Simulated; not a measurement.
Ge(NMeEt)H3 (C₃H₁₁GeN), relaxed as a singlet with RKS PBE0-D4/def2-SVP, starting from the GFN2-xTB geometry. Force threshold 0.02 eV/Å.

Another isomer (singlet) lies 0.88 eV lower at PBE0-D4/def2-TZVP; other spin states weren't run for this one.

Start:

```xyz
16

C     0.9033    1.1107   -0.8821
C    -0.0114    0.1763    1.1642
C     0.7872   -1.1222    1.2728
Ge   -1.5904   -0.1695   -1.1535
N    -0.2680    0.6200   -0.1883
H     1.3850    1.8886   -0.2839
H     1.6452    0.3318   -1.0927
H     0.5912    1.5459   -1.8320
H     0.5192    0.9751    1.6965
H    -0.9836    0.0343    1.6478
H     0.8800   -1.4175    2.3149
H     0.2766   -1.9150    0.7266
H     1.7853   -1.0005    0.8590
H    -1.2877   -1.5172   -1.7736
H    -1.8935    0.7828   -2.2656
H    -2.7385   -0.3236   -0.2103
```

```tsv
step	energy (eV)	largest force component (eV/Å)	SCF passes
1	-61275.1713	0.800	15
2	-61275.2654	0.275	20
3	-61275.2710	0.092	19
4	-61275.2715	0.018	13
```

Force components are those of the run's own axes.

End:

```xyz
16

C     0.902    1.115   -0.894
C    -0.015    0.152    1.157
C     0.797   -1.132    1.302
Ge   -1.615   -0.146   -1.172
N    -0.251    0.603   -0.197
H     1.399    1.895   -0.286
H     1.673    0.354   -1.140
H     0.599    1.588   -1.842
H     0.495    0.967    1.708
H    -0.991    0.022    1.656
H     0.925   -1.399    2.363
H     0.296   -1.977    0.801
H     1.802   -1.031    0.863
H    -1.276   -1.531   -1.786
H    -1.935    0.828   -2.322
H    -2.806   -0.309   -0.210
```

By distances, no bond broke or formed. The bond that changes most is Ge4–H16, from 1.49 to 1.54 Å (atoms count from 1).

No frequencies were taken in this run, so the end may be a saddle point.

Hardware: 4 threads of Arm Neoverse V1 on a shared host. Wall time 11 s.
